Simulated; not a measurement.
Consider the substitution at a C–O bond: `OC[SiH2]P` + NH₃ → `NC[SiH2]P` + H₂O.

Calculated with an electronic-structure code (gas phase, PBE0-D4/def2-TZVP geometries, no zero-point term in ΔE). CCSD(T)/CBS adds triple-zeta CCSD(T) − MP2 to the extrapolated MP2 energy (def2 sets, frozen cores). This one scheme is used for every species. Functionals use def2-TZVPP. B3LYP here is the variant with VWN-RPA as its local correlation; programs differ in this. One conformer a species, not always the lowest.

```csv
level,ΔE (kJ/mol),difference from CCSD(T)/CBS
PBE-D4,-13.8,7.2
r2SCAN-D4,-13.3,7.7
PBE0-D4,-17.9,3.1
B3LYP-D4,-14.7,6.3
ωB97X-V,-16.0,5.0
ωB97M-V,-16.3,4.7
B2PLYP,-15.1,5.9
PBE,-11.8,9.2
r2SCAN,-12.8,8.2
PBE0,-16.2,4.8
B3LYP,-11.5,9.5
HF/def2-TZVPP,-15.5,5.5
MP2/def2-TZVPP,-23.1,-2.1
SCS-MP2/def2-TZVPP,-19.9,1.1
CCSD/def2-TZVPP,-19.0,2.0
CCSD(T)/def2-TZVPP,-18.5,2.5
HF/def2-QZVPP,-15.9,5.1
MP2/def2-QZVPP,-24.6,-3.6
SCS-MP2/def2-QZVPP,-21.5,-0.5
HF/CBS(def2),-15.9,5.1
MP2/CBS(def2),-25.6,-4.6
CCSD/CBS(def2),-21.5,-0.5
CCSD(T)/CBS,-21.0,0
```

Largest T1 diagnostic among the species: 0.013.

The D4 term adds −3.2 kJ/mol with B3LYP and −1.7 kJ/mol with PBE0; it sums over pairs of atoms, weighted by their polarisabilities, and B3LYP, whose exchange is more repulsive, gets the larger term. From PBE to PBE0 (25 % exact exchange), in def2-TZVPP and without D4, ΔE moves by −4.4 kJ/mol.

CCSD(T)/CBS has its own doubt, a few kJ/mol and more with outer-core shells, so smaller differences from it don't rank the levels.

Wall-clock times of runs on species here (3 to 12 atoms): PBE0-D4/def2-TZVPP single point (4 runs), 0.2 to 2.4 s each; CCSD(T)/def2-TZVPP single point (4 runs), 0.3 to 88 s each. They ran on 2 to 4 threads of various AMD EPYC, Arm Neoverse and Intel Xeon processors (where recorded). Some hosts were shared with other jobs. The program was a development build.
